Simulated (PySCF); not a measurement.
**How the method changes the constants of CmCl**

State: octet, about 7.1 electrons in the 5f shell (Mulliken). Set-up: Cm ANO-RCC-VDZP, Cl ANO-RCC-VDZP; spin-free X2C with a Gaussian nucleus (PySCF 2.14). De refers to Cm (5f7 6d1 7s2) + Cl in their high-spin ground configurations, without counterpoise correction. The functionals are run spin-unrestricted. A positive dipole means Cm(−)Cl(+). Levels whose curve was spin-contaminated or gave no clean fit are not listed.

```csv
Level,Re (Å),ωe (cm⁻¹),De (eV),μ (D),"CPU s a point (SCF and correlation, without the integrals)"
ROHF,2.576,294,n/a,-4.23,2.1
ROHF-MP2,2.469,327,n/a,n/a,3.4
ROHF-SCS-MP2,2.493,319,n/a,n/a,n/a
PBE,2.479,308,5.51,-3.40,6.4
PBE0,2.474,320,5.11,-3.32,15
```

Problem. What does a quarter of exact exchange do here, going from PBE to PBE0?

Solution. PBE0 less PBE: -0.5 pm in Re, +3.9 % in ωe, -0.40 eV in De. Exact exchange removes part of the self-interaction that spreads semilocal densities, and in most molecules shortens and stiffens the bond and lowers De.

Problem. What does second-order correlation do here, going from ROHF to ROHF-MP2?

Solution. ROHF-MP2 less ROHF: -10.7 pm in Re, +11.2 % in ωe. Correlation nearly always deepens the well. The bond shortens, as is common for weak, ionic, metallic or heavy-atom bonds, where dispersion and the correlation of outer-core electrons can pull the atoms together.

Correlated steps freeze 39 core orbitals. These are scalar-relativistic numbers at best; spin–orbit coupling would shift them, the dissociation energy most. The state is the lowest single determinant that the PBE0 search found; with open d or f shells the true ground state can be another one.

The whole job (state search and all levels along the bond) took about 21 min on 2 threads of Intel Xeon Platinum 8259CL @ 2.50GHz (shared host), peak memory 2.5 GiB.
